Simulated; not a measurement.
Es25+, 74 electrons, occupied as [Xe] 4f14 5d6.

Calculated with a radial shooting solver on a logarithmic mesh with Libxc functionals: Dirac Kohn-Sham, BLYP, spin-unpolarised, spherical densities, finite nucleus; open shells fill j = l - 1/2 first; Fermi nuclear charge, rms radius 5.85 fm (estimated from 0.836 A^(1/3) + 0.57 fm).

Energy parts (eV):
| part | energy |
|---|---|
| total | -918024.42 |
| kinetic | 1175013.68 |
| electron-nucleus | -2368317.34 |
| Hartree | 289578.68 |
| exchange-correlation | -14299.43 |

Orbitals (lengths in bohr, moments of r in powers of bohr):
orbital,occ.,eigenvalue (eV),<r^4>
1s1/2,2,-139240.8,1.315e-07
2s1/2,2,-27278.07,0.00001713
2p1/2,2,-26432.32,9.519e-06
2p3/2,4,-20882.00,0.00002059
3s1/2,2,-7515.400,0.0006067
3p1/2,2,-7120.443,0.0005054
3p3/2,4,-5815.624,0.0008834
3d3/2,4,-5192.047,0.0005476
3d5/2,6,-4939.256,0.0006390
4s1/2,2,-2447.340,0.01172
4p1/2,2,-2263.469,0.01165
4p3/2,4,-1907.633,0.01900
4d3/2,4,-1616.451,0.01887
4d5/2,6,-1552.517,0.02144
4f5/2,6,-1169.927,0.01943
4f7/2,8,-1152.051,0.02060
5s1/2,2,-1007.564,0.1666
5p1/2,2,-929.2696,0.1847
5p3/2,4,-826.4862,0.2786
5d3/2,4,-706.5330,0.3500
5d5/2,2,-688.9607,0.3865
6s1/2,0,-542.3620,1.535
6p1/2,0,-507.5175,1.770
6p3/2,0,-468.1224,2.449

The highest occupied level is 5d5/2 at -688.96 eV. The electron density at the nucleus is 1.12e+07 e/bohr^3.

Timing: the calculation behind this needed 0.14 s of wall time on one thread (processor not recorded).
